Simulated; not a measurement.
Species: the silicon ion Si6+. Configuration: [He] 2s2 2p4 (the NIST ground configuration).

Method: non-relativistic Kohn-Sham, PBE, spin-polarised, spherical densities, point nucleus; open shells are filled with parallel spins first; computed with a radial shooting solver on a logarithmic mesh with Libxc functionals.

Energy parts (eV):
| part | energy |
|---|---|
| total | -7394.097 |
| kinetic | 7387.120 |
| electron-nucleus | -16497.881 |
| Hartree | 2175.885 |
| exchange-correlation | -459.221 |

Orbitals (lengths in bohr, moments of r in powers of bohr; r(max) is where P^2 peaks):
1s up: occ. 1; eigenvalue (eV) -1943.590; <r^2> 0.01674; r(max) 0.07298
1s down: occ. 1; eigenvalue (eV) -1939.878; <r^2> 0.01668; r(max) 0.07292
2s up: occ. 1; eigenvalue (eV) -273.4566; <r^2> 0.3345; r(max) 0.4394
2s down: occ. 1; eigenvalue (eV) -266.0274; <r^2> 0.3415; r(max) 0.4420
2p up: occ. 3; eigenvalue (eV) -233.9349; <r^2> 0.2873; r(max) 0.3659
2p down: occ. 1; eigenvalue (eV) -225.5998; <r^2> 0.2965; r(max) 0.3695
3s up: occ. 0; eigenvalue (eV) -88.6922; <r^2> 2.365; r(max) 1.329
3s down: occ. 0; eigenvalue (eV) -87.0741; <r^2> 2.424; r(max) 1.344
3p up: occ. 0; eigenvalue (eV) -78.2037; <r^2> 2.503; r(max) 1.348

The highest occupied level is 2p down at -225.60 eV. Summed over all electrons, <r^2> = 1.868 bohr^2, which gives a Langevin (diamagnetic) susceptibility term of -1.48 x 10^-6 cm^3/mol. Spin moment in Bohr magnetons: 2. The density falls to 0.001 e/bohr^3 at r = 1.59 bohr. The electron density at the nucleus is 1780 e/bohr^3.

Time and hardware: the run behind this took 0.05 s on one thread (processor not recorded).
